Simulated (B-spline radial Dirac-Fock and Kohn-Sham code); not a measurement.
## Magnetic form factor of the 4d shell of Cf⁵⁵⁺

System: the Cf⁵⁵⁺ ion, [Kr] 4d7.

Method: relativistic Hartree-Fock (Dirac-Fock) wave functions, averaged over the configuration. Computed with an atomic code on a B-spline grid. ⟨j_K⟩ is the integral of the 4d radial density with the spherical Bessel function j_K(4πsr), s = sin θ/λ.

```
s (Å⁻¹)    ⟨j0⟩    ⟨j2⟩    ⟨j4⟩
      0  1.0000  0.0000  0.0000
   0.05  0.9983  0.0007  0.0000
    0.1  0.9931  0.0027  0.0000
   0.15  0.9846  0.0062  0.0000
    0.2  0.9727  0.0109  0.0000
   0.25  0.9577  0.0168  0.0001
    0.3  0.9395  0.0239  0.0002
   0.35  0.9185  0.0321  0.0004
    0.4  0.8947  0.0412  0.0006
   0.45  0.8685  0.0512  0.0010
    0.5  0.8399  0.0620  0.0015
    0.6  0.7768  0.0851  0.0030
    0.7  0.7075  0.1095  0.0053
    0.8  0.6343  0.1341  0.0086
    0.9  0.5591  0.1577  0.0130
      1  0.4841  0.1795  0.0186
    1.1  0.4111  0.1984  0.0253
    1.2  0.3418  0.2139  0.0331
    1.4  0.2191  0.2328  0.0513
    1.6  0.1230  0.2347  0.0714
```

Radial moments of the shell: ⟨r²⟩ = 0.09367, ⟨r⁴⟩ = 0.01282, ⟨r⁶⟩ = 0.002298 in powers of bohr.
